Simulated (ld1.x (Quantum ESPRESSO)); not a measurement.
Building the TM potential for Ar (PBE, non-relativistic).

ld1.x (Quantum ESPRESSO) 7.5 was run on this input:

```
&input
   title='Ar', zed=18., rel=0, dft='PBE', iswitch=3,
   config='[Ne] 3s2 3p5.5 3d-2',
   nld=3, rlderiv=1.50, eminld=-4.0, emaxld=5.0, deld=0.02
 /
 &inputp
   pseudotype=2, tm=.true., lloc=1,
   nlcc=.true.,
   file_pseudopw='Ar.UPF', file_wfcaegen='ae.wfc', file_wfcncgen='nc.wfc', file_beta='beta', file_chi='chi'
 /
3
3S  1  0   2.00   0.00  1.05  1.05  0.0
3D  3  2  -2.00   0.10  1.35  1.35  0.0
3P  2  1   5.50   0.00  1.25  1.25  0.0
 &test
   configts(1)='3s2 3p5.5'
 /
```

Command:

```bash
ld1.x < Ar.in > Ar.out
```

Resulting log (shortened: banner, matrices, multipoles, cross overlaps and the repeated all-electron block are left out):

```
Program LD1 v.7.5
     --------------------------- All-electron run ----------------------------

     Ar

     atomic number is 18.00
     dft =PBE   lsd =0 sic =0 latt =0  beta=0.20 tr2=1.0E-14
     Exchange-correlation= PBE
                           (   1   4   3   4   0   0   0)
     mesh =1161 r(mesh) = 100.44680 a.u. xmin = -7.00 dx = 0.01250
     1 Ry =  13.60569312 eV

     n l     nl                  e(Ry)          e(Ha)          e(eV)
     1 0     1S 1( 2.00)      -228.8265      -114.4132     -3113.3426
     2 0     2S 1( 2.00)       -22.1504       -11.0752      -301.3709
     2 1     2P 1( 6.00)       -17.3769        -8.6885      -236.4254
     3 0     3S 1( 2.00)        -2.2090        -1.1045       -30.0546
     3 1     3P 1( 5.50)        -1.1765        -0.5882       -16.0066

     final scf error:  5.9E-15 reached in  25 iterations

     Etot =   -1054.212405 Ry,    -527.106202 Ha,  -14343.290468 eV

     Ekin =    1053.011208 Ry,     526.505604 Ha,   14326.947347 eV
     Encl =   -2501.235300 Ry,   -1250.617650 Ha,  -34031.039917 eV
     Eh   =     454.996900 Ry,     227.498450 Ha,    6190.548194 eV
     Exc  =     -60.985213 Ry,     -30.492606 Ha,    -829.746092 eV

     normalization and overlap integrals

     s(1S/1S) =  1.000000  <r> =   0.0862  <r2> =    0.0100  r(max) =   0.0563
     s(2S/2S) =  1.000000  <r> =   0.4163  <r2> =    0.2056  r(max) =   0.3403
     s(2P/2P) =  1.000000  <r> =   0.3774  <r2> =    0.1769  r(max) =   0.2821
     s(3S/3S) =  1.000000  <r> =   1.3940  <r2> =    2.2547  r(max) =   1.1731
     s(3P/3P) =  1.000000  <r> =   1.6051  <r2> =    3.0754  r(max) =   1.2803

     ------------------------ End of All-electron run ------------------------

     --------------------- Generating NC pseudopotential ---------------------

      Generating local pot.: lloc=1, matching radius rcloc =   1.2500

      Computing core charge for nlcc:

       r > 0.72 : true rho core
       r < 0.72 : rho core = a sin(br)/r    a=   9.74  b=   3.73

      Integrated core pseudo-charge :   2.43

      Wfc   3S  rcut= 1.061  Using Troullier-Martins method

      Wfc   3D  rcut= 1.363  Using Troullier-Martins method

     ------------------- End of pseudopotential generation -------------------

     Computing logarithmic derivative in   1.49690
     Computing logarithmic derivative in   1.49690
     Computing the partial wave expansion
     R is outside the sphere for l=    0 j= 0.00
       no projector for channel:   1
     R is outside the sphere for l=    2 j= 0.00

     ---------------------- Testing the pseudopotential ----------------------

     Ar

     atomic number is 18.00   valence charge is  8.00
     dft =PBE   lsd =0 sic =0 latt =0  beta=0.20 tr2=1.0E-14
     mesh =1161 r(mesh) = 100.44680 xmin = -7.00 dx = 0.01250

     n l     nl             e AE (Ry)        e PS (Ry)    De AE-PS (Ry)
     1 0     3S   1( 2.00)       -2.20897       -2.20897       -0.00000
     2 1     3P   1( 5.50)       -1.17646       -1.17646       -0.00000

     eps = 5.9E-16  iter =  6

     Etot =   -1054.212405 Ry,    -527.106202 Ha,  -14343.290468 eV
     Etotps =   -46.075843 Ry,     -23.037921 Ha,    -626.893779 eV

     Ekin =      14.949664 Ry,       7.474832 Ha,     203.400543 eV
     Encl =     -83.145748 Ry,     -41.572874 Ha,   -1131.255527 eV
     Ehrt =      32.773442 Ry,      16.386721 Ha,     445.905397 eV
     Ecxc =     -11.751416 Ry,      -5.875708 Ha,    -159.886166 eV
     (Ecc =      -4.283399 Ry,      -2.141699 Ha,     -58.278610 eV)
     Epseu=       1.098215 Ry,       0.549107 Ha,      14.941974 eV

     ---------------------- End of pseudopotential test ----------------------
```

Generation and configuration tests took about 0.54 s on one core of a shared server CPU.

Transferability test of the new file with ld1.x, input:

```
&input
   title='Ar', zed=18., rel=0, dft='PBE', iswitch=2,
   config='[Ne] 3s2 3p5.5 3d-2'
 /
 &test
   file_pseudo='Ar.UPF', nconf=7,
   configts(1)='3s2 3p5.5',
   configts(2)='3s2 3p6',
   configts(3)='3s2 3p5',
   configts(4)='3s2 3p4',
   configts(5)='3s2 3p3',
   configts(6)='3s1 3p6',
   configts(7)='3s2 3p2'
 /
```

```bash
ld1.x < Ar.test.in > Ar.test.out
```

Pseudopotential blocks of its output, shortened (energy terms left out):

```
     ---------------------- Testing the pseudopotential ----------------------

     n l     nl             e AE (Ry)        e PS (Ry)    De AE-PS (Ry)
     1 0     3S   1( 2.00)       -2.20897       -2.20897       -0.00000
     2 1     3P   1( 5.50)       -1.17646       -1.17646        0.00000

     eps = 2.0E-16  iter =  6

     Etot =   -1054.212405 Ry,    -527.106202 Ha,  -14343.290466 eV
     Etotps =   -46.075843 Ry,     -23.037922 Ha,    -626.893783 eV

     ---------------------- End of pseudopotential test ----------------------

          ---------------------- Testing the pseudopotential ----------------------

     n l     nl             e AE (Ry)        e PS (Ry)    De AE-PS (Ry)
     1 0     3S   1( 2.00)       -1.76844       -1.76871        0.00026
     2 1     3P   1( 6.00)       -0.75603       -0.75623        0.00021

     eps = 6.6E-15  iter =  9

     Etot =   -1054.694202 Ry,    -527.347101 Ha,  -14349.845658 eV
     Etotps =   -46.557701 Ry,     -23.278851 Ha,    -633.449795 eV
     dEtot_ae =      -0.481798 Ry
     dEtot_ps =      -0.481858 Ry,   Delta E=       0.000060 Ry

     ---------------------- End of pseudopotential test ----------------------

          ---------------------- Testing the pseudopotential ----------------------

     n l     nl             e AE (Ry)        e PS (Ry)    De AE-PS (Ry)
     1 0     3S   1( 2.00)       -2.67930       -2.67881       -0.00049
     2 1     3P   1( 5.00)       -1.62665       -1.62620       -0.00045

     eps = 2.3E-15  iter =  6

     Etot =   -1053.512783 Ry,    -526.756391 Ha,  -14333.771626 eV
     Etotps =   -45.376322 Ry,     -22.688161 Ha,    -617.376306 eV
     dEtot_ae =       0.699622 Ry
     dEtot_ps =       0.699522 Ry,   Delta E=       0.000100 Ry

     ---------------------- End of pseudopotential test ----------------------

          ---------------------- Testing the pseudopotential ----------------------

     n l     nl             e AE (Ry)        e PS (Ry)    De AE-PS (Ry)
     1 0     3S   1( 2.00)       -3.69575       -3.69334       -0.00241
     2 1     3P   1( 4.00)       -2.60388       -2.60150       -0.00237

     eps = 1.2E-16  iter =  9

     Etot =   -1051.405517 Ry,    -525.702759 Ha,  -14305.100815 eV
     Etotps =   -43.270337 Ry,     -21.635168 Ha,    -588.722922 eV
     dEtot_ae =       2.806888 Ry
     dEtot_ps =       2.805507 Ry,   Delta E=       0.001381 Ry

     ---------------------- End of pseudopotential test ----------------------

          ---------------------- Testing the pseudopotential ----------------------

     n l     nl             e AE (Ry)        e PS (Ry)    De AE-PS (Ry)
     1 0     3S   1( 2.00)       -4.79849       -4.79257       -0.00591  !
     2 1     3P   1( 3.00)       -3.66995       -3.66379       -0.00616  !

     eps = 8.1E-16  iter =  7

     Etot =   -1048.275446 Ry,    -524.137723 Ha,  -14262.514028 eV
     Etotps =   -40.144355 Ry,     -20.072177 Ha,    -546.191774 eV
     dEtot_ae =       5.936959 Ry
     dEtot_ps =       5.931488 Ry,   Delta E=       0.005470 Ry

     ---------------------- End of pseudopotential test ----------------------

          ---------------------- Testing the pseudopotential ----------------------

     n l     nl             e AE (Ry)        e PS (Ry)    De AE-PS (Ry)
     1 0     3S   1( 1.00)       -2.72364       -2.72313       -0.00051
     2 1     3P   1( 6.00)       -1.66587       -1.66537       -0.00050

     eps = 6.7E-15  iter =  7

     Etot =   -1052.457537 Ry,    -526.228769 Ha,  -14319.414279 eV
     Etotps =   -44.321105 Ry,     -22.160553 Ha,    -603.019358 eV
     dEtot_ae =       1.754867 Ry
     dEtot_ps =       1.754738 Ry,   Delta E=       0.000130 Ry

     ---------------------- End of pseudopotential test ----------------------

          ---------------------- Testing the pseudopotential ----------------------

     n l     nl             e AE (Ry)        e PS (Ry)    De AE-PS (Ry)
     1 0     3S   1( 2.00)       -5.97455       -5.96320       -0.01136  !
     2 1     3P   1( 2.00)       -4.81280       -4.80044       -0.01237  !

     eps = 1.6E-15  iter =  7

     Etot =   -1044.040006 Ry,    -522.020003 Ha,  -14204.887930 eV
     Etotps =   -35.917961 Ry,     -17.958981 Ha,    -488.688757 eV
     dEtot_ae =      10.172399 Ry
     dEtot_ps =      10.157882 Ry,   Delta E=       0.014517 Ry

     ---------------------- End of pseudopotential test ----------------------
```
